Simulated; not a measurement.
Cost and result for the atomization energy of `CN[SiH2]BN` (14 atoms, 13 bonds).

```xyz
14

C    -2.076    0.677    0.736
N    -0.759    0.093    0.570
Si   -0.149   -0.384   -0.987
B     1.842   -0.636   -0.792
N     2.429   -0.068    0.328
H    -2.235    1.434   -0.036
H    -2.160    1.180    1.705
H    -2.898   -0.048    0.660
H    -0.528   -0.533    1.329
H    -0.485    0.740   -1.912
H    -0.835   -1.588   -1.563
H     2.545   -1.223   -1.565
H     3.415   -0.109    0.529
H     1.894    0.463    0.998
```

The species carries charge 0 and has multiplicity 1. The structure was optimised at the PBE0-D4/def2-TZVP level. It is one conformer, not always the lowest. Program: an electronic-structure code. All runs use 4 threads of an Intel Xeon Platinum 8488C on a shared host. Times are those of one run each, without the atoms' runs, and a repeat can differ threefold. Electronic energies, without spin–orbit coupling; frozen cores. CCSD(T)/CBS adds CCSD(T) − MP2 in def2-TZVPP to the MP2 limit, and its time is that of the two runs behind it. T1 = 0.012. HSE06 is the plane-wave form, built on full-range PBE exchange.

CCSD(T)/CBS is a level of theory with its own doubt, some kJ/mol a heavy atom from the limit and from the frozen cores, so smaller differences don't rank the functionals.

```json
{"level": "BLYP-D4/def2-TZVPP", "functions": "292", "wall time": "1.8 s"}
{"level": "PBE-D4/def2-TZVPP (with forces)", "functions": "292", "wall time": "2.1 s"}
{"level": "BHLYP-D4/def2-TZVPP", "functions": "292", "wall time": "2.5 s"}
{"level": "HSE06-D4/def2-TZVPP", "functions": "292", "wall time": "2.7 s"}
{"level": "r2SCANh-D4/def2-TZVPP", "functions": "292", "wall time": "3.4 s"}
{"level": "B2PLYP/def2-TZVPP", "functions": "292", "wall time": "4.4 s"}
{"level": "CCSD(T)/def2-SVP", "functions": "119", "wall time": "4.5 s"}
{"level": "PBE-QIDH/def2-TZVPP", "functions": "292", "wall time": "4.7 s"}
{"level": "B97M-V/def2-TZVPP", "functions": "292", "wall time": "5.5 s"}
{"level": "ωB97M-V/def2-TZVPP (with forces)", "functions": "292", "wall time": "8 s"}
{"level": "MP2/def2-QZVPP", "functions": "568", "wall time": "23 s"}
{"level": "CCSD(T)/def2-TZVPP", "functions": "292", "wall time": "2.4 min"}
{"level": "CCSD(T)/CBS(def2)", "functions": "–", "wall time": "2.8 min"}
```

Question: What atomization energy does each give, and how far from CCSD(T)/CBS? (An estimate is asked.)

Answer: The calculation gave: 
| level | atomization (kcal/mol) | difference from CCSD(T)/CBS | per bond |
| --- | --- | --- | --- |
| BLYP-D4/def2-TZVPP | 1191.3 | 5.6 | 0.4 |
| PBE-D4/def2-TZVPP (with forces) | 1205.9 | 20.2 | 1.6 |
| BHLYP-D4/def2-TZVPP | 1165.7 | -20.0 | -1.5 |
| HSE06-D4/def2-TZVPP | 1189.1 | 3.4 | 0.3 |
| r2SCANh-D4/def2-TZVPP | 1180.2 | -5.5 | -0.4 |
| B2PLYP/def2-TZVPP | 1177.7 | -8.0 | -0.6 |
| CCSD(T)/def2-SVP | 1116.3 | -69.4 | -5.3 |
| PBE-QIDH/def2-TZVPP | 1176.2 | -9.5 | -0.7 |
| B97M-V/def2-TZVPP | 1190.0 | 4.3 | 0.3 |
| ωB97M-V/def2-TZVPP (with forces) | 1193.7 | 8.0 | 0.6 |
| MP2/def2-QZVPP | 1180.7 | -5.0 | -0.4 |
| CCSD(T)/def2-TZVPP | 1153.7 | -32.0 | -2.5 |
| CCSD(T)/CBS(def2) | 1185.7 | 0.0 | 0.0 |

From r2SCAN to r2SCAN0 (25 % exact exchange), in def2-TZVPP and without D4, the atomization energy moves by −14.3 kcal/mol: exact exchange takes away binding that semilocal exchange gives to molecules. At CCSD(T), def2-SVP lies −69.4 kcal/mol from the extrapolated value and def2-TZVPP −32.0 kcal/mol: correlation converges slowly with the basis, and small sets miss more of it in the bonded molecule than in its fragments. The D4 term adds +10.0 kcal/mol with B3LYP and +5.3 kcal/mol with PBE0; it sums over pairs of atoms, weighted by their polarisabilities, and B3LYP, whose exchange is more repulsive, gets the larger term.

B3LYP here is the variant with VWN-RPA as its local correlation; programs differ in this.
